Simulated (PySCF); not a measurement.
C5H5F3Si.
Numbering: `[F:1][C:2]([F:3])([F:4])[C:5]1=[CH:6][SiH2:7][CH:8]=[CH:9]1` (hydrogens: H10 on C6; H11, H12 on Si7; H13 on C8; H14 on C9)

The same species was optimised twice, with GFN2-xTB and with PBE0-D3(BJ)/def2-SVP (PySCF), and the same property calculations (PySCF, gas phase) were run on both structures.

```csv
coordinate,GFN2-xTB,PBE0-D3(BJ)/def2-SVP,change
C5–C9 (Å),1.461,1.483,+0.022
C6–Si7 (Å),1.894,1.878,-0.016
Si7–C8 (Å),1.888,1.874,-0.014
C8=C9 (Å),1.337,1.348,+0.011
C2–F4 (Å),1.341,1.331,-0.010
C5=C6 (Å),1.338,1.348,+0.010
C2–F3 (Å),1.348,1.338,-0.010
F1–C2 (Å),1.348,1.339,-0.009
C2–C5 (Å),1.498,1.501,+0.003
C6–Si7–C8 (°),89.0,92.4,+3.4
Si7–C8–C9 (°),109.7,107.1,-2.6
C5–C6–Si7 (°),108.5,106.4,-2.1
F3–C2–F4 (°),106.3,107.8,+1.5
F1–C2–C5 (°),112.2,110.8,-1.4
F1–C2–F4 (°),106.3,107.8,+1.5
F3–C2–C5 (°),112.3,110.9,-1.4
F1–C2–F3 (°),105.8,106.9,+1.1
F1–C2–C5–C6 (°),121,121,0
```

Rotational constants: A = 3006, B = 868.9, C = 770.6 MHz (GFN2-xTB) against A = 2973, B = 882.7, C = 779.1 MHz (PBE0-D3(BJ)/def2-SVP). Point groups within 0.08 Å: Cs and Cs. Atoms that the bonding makes alike are paired by their places after alignment.

On the GFN2-xTB structure: lowest singlet, TDDFT (eV) 4.44 [PBE0/def2-SVPD]; lowest triplet, Tamm–Dancoff (eV) 2.66 [PBE0/def2-SVPD]; isotropic polarisability (au) 82.9 [PBE0/def2-SVPD]; HOMO (eV) -7.39 [PBE0/def2-SVPD]; LUMO (eV) -2.11 [PBE0/def2-SVPD]; dipole (D) 2.82 [PBE0/def2-SVPD]; HOMO (eV) -7.37 [PBE0/pcSseg-1]; LUMO (eV) -2.08 [PBE0/pcSseg-1]; dipole (D) 2.86 [PBE0/pcSseg-1]; GIAO shielding of F1/F3/F4 (mean) (ppm) 253.6 [PBE0/pcSseg-1]; GIAO shielding of C2 (ppm) 55.2 [PBE0/pcSseg-1]; GIAO shielding of C5 (ppm) 29.9 [PBE0/pcSseg-1]; GIAO shielding of C6 (ppm) 48.7 [PBE0/pcSseg-1]; GIAO shielding of Si7 (ppm) 388.9 [PBE0/pcSseg-1]; GIAO shielding of C8 (ppm) 49.5 [PBE0/pcSseg-1]; GIAO shielding of C9 (ppm) 33.2 [PBE0/pcSseg-1].

Question: What do these properties become on the PBE0-D3(BJ)/def2-SVP structure?

Answer: 
```csv
property,level,on GFN2-xTB,on PBE0-D3(BJ)/def2-SVP,change
"lowest singlet, TDDFT (eV)",PBE0/def2-SVPD,4.44,4.48,+0.04
"lowest triplet, Tamm–Dancoff (eV)",PBE0/def2-SVPD,2.66,2.69,+0.03
isotropic polarisability (au),PBE0/def2-SVPD,82.9,83.9,+1.0
HOMO (eV),PBE0/def2-SVPD,-7.39,-7.45,-0.06
LUMO (eV),PBE0/def2-SVPD,-2.11,-2.14,-0.03
dipole (D),PBE0/def2-SVPD,2.82,2.21,-0.61
"energy, GFN2-xTB geometry as zero (kcal/mol)",PBE0/def2-SVPD,0.0,-2.2,-2.2
HOMO (eV),PBE0/pcSseg-1,-7.37,-7.43,-0.06
LUMO (eV),PBE0/pcSseg-1,-2.08,-2.12,-0.04
dipole (D),PBE0/pcSseg-1,2.86,2.22,-0.64
"energy, GFN2-xTB geometry as zero (kcal/mol)",PBE0/pcSseg-1,0.0,-1.7,-1.7
GIAO shielding of F1/F3/F4 (mean) (ppm),PBE0/pcSseg-1,253.6,260.6,+7.0
GIAO shielding of C2 (ppm),PBE0/pcSseg-1,55.2,58.1,+2.9
GIAO shielding of C5 (ppm),PBE0/pcSseg-1,29.9,25.0,-4.9
GIAO shielding of C6 (ppm),PBE0/pcSseg-1,48.7,49.7,+1.0
GIAO shielding of Si7 (ppm),PBE0/pcSseg-1,388.9,387.9,-1.0
GIAO shielding of C8 (ppm),PBE0/pcSseg-1,49.5,47.9,-1.6
GIAO shielding of C9 (ppm),PBE0/pcSseg-1,33.2,29.1,-4.1
```

The heavy atoms differ by 0.025 Å rms after alignment (one structure mirrored). Among bonds between heavy atoms C5–C9 changes most (+0.022 Å). Changes are differences of the printed values. Neither structure is proved a minimum here.

Shape of the structure used: `[F:1][C:2]([F:3])([F:4])[C:5]1=[CH:6][SiH2:7][CH:8]=[CH:9]1`: F1–C2–C5–C6 121°.

Wall-clock times with 14 atoms in the input: PBE0/pcSseg-1 NMR shielding (2 runs), 25 to 85 s each; PBE0-D3(BJ)/def2-SVP geometry optimisation, 2.1 min; TDDFT PBE0/def2-SVPD (2 runs), 1.8 to 2.4 min each. They ran on one thread of AMD EPYC or Arm Neoverse V2. This isn't a like-for-like benchmark. The hosts were shared with other jobs.
